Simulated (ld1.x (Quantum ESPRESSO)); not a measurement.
# Logarithmic derivatives: terbium, TM

```
Element                 : terbium (Tb)
Generator               : ld1.x (Quantum ESPRESSO) 7.5
Type                    : norm-conserving Troullier–Martins (Kleinman–Bylander form)
Functional              : LDA (PZ)
Relativity              : scalar-relativistic
Frozen core             : [Xe]
Valence charge          : 11
Reference configuration : 4f9 5d0 6s2 6p0
Partial waves           : 6s (bound): rc 3.50 bohr; 6p (bound, empty): rc 3.25 bohr; 5d (bound, empty): rc 2.90 bohr; 4f (bound): rc 0.80 bohr
Local potential         : the f channel
Core correction         : Bessel-smoothed model core, default radius (core density twice the valence density)
```

The phase is arctan(r·u′/u) with u = r·R(r), unwrapped; energies in Ry, scanned from -2 to 5 Ry. A pole is an energy at which the radial function vanishes at the test radius. The pseudo phase is shifted by a multiple of π to meet the all-electron one at the reference energy, and phase errors are pseudo minus all-electron; the curves can meet again beyond the range given. Levels narrower than the energy grid can be missing from the lists of poles.

```tsv
channel	radius (bohr)	reference energy (Ry)	poles, all-electron	poles, pseudo	unbroken range about the reference energy with phases within 0.05 rad	phase error 1 Ry above the reference energy (rad)
s	3.79	-0.28	0.69	0.68, 4.39	below 1.8	-0.003
p	3.79	-0.09	-1.81, 1.51	0.60, 2.51	-1.7 to 0.1	-1.808
d	3.79	-0.11	0.21, 3.10	0.21, 3.08	below 4.7	-0.001
f	3.79	-0.24	-0.22, 2.10	-0.22, 2.10	not even at the reference energy	+0.001
```

Note: ghost states, extra bound levels that the all-electron valence spectrum of the same l lacks: s at -1589.4 eV, p at -975.6 eV, s at -453.7 eV, d at -362.5 eV, p at -105.1 eV and 1 more. A true bound ghost makes a file unfit for plane-wave use.

Phases in the d channel:

```json
{"E (Ry)": "-2.00", "all-electron": "1.379", "pseudo": "1.379"}
{"E (Ry)": "-1.52", "all-electron": "1.348", "pseudo": "1.348"}
{"E (Ry)": "-1.04", "all-electron": "1.293", "pseudo": "1.293"}
{"E (Ry)": "-0.56", "all-electron": "1.139", "pseudo": "1.139"}
{"E (Ry)": "-0.08", "all-electron": "-0.909", "pseudo": "-0.909"}
{"E (Ry)": "0.40", "all-electron": "-1.689", "pseudo": "-1.689"}
{"E (Ry)": "0.88", "all-electron": "-1.941", "pseudo": "-1.942"}
{"E (Ry)": "1.36", "all-electron": "-2.952", "pseudo": "-2.963"}
{"E (Ry)": "1.84", "all-electron": "-4.343", "pseudo": "-4.347"}
{"E (Ry)": "2.32", "all-electron": "-4.581", "pseudo": "-4.583"}
{"E (Ry)": "2.80", "all-electron": "-4.674", "pseudo": "-4.676"}
{"E (Ry)": "3.28", "all-electron": "-4.733", "pseudo": "-4.736"}
{"E (Ry)": "3.76", "all-electron": "-4.788", "pseudo": "-4.793"}
{"E (Ry)": "4.24", "all-electron": "-4.859", "pseudo": "-4.870"}
{"E (Ry)": "4.72", "all-electron": "-5.008", "pseudo": "-5.053"}
```

The calculation behind this took 5.3 s on one thread (processor not recorded).
